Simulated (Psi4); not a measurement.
HNaO, singlet, at a GFN2-xTB geometry (such geometries of metal compounds can be far from the true shape).

The Psi4 input:
```
memory 2 GB

molecule {
0 1
  Na   -0.60708701   -0.34567032   -0.49916222
  O     0.68596288    0.34473088    0.56471073
  H     1.19025406    1.04452643    0.97309857
}

set basis cc-pvdz

energy('pbe')
print_variables()
```

Task: What does this run give for the nuclear repulsion energy, total energy?

Result: 
| Item | Result |
|---|---|
| nuclear repulsion energy | 32.2967 Eh |
| total energy | -237.9209 Eh |
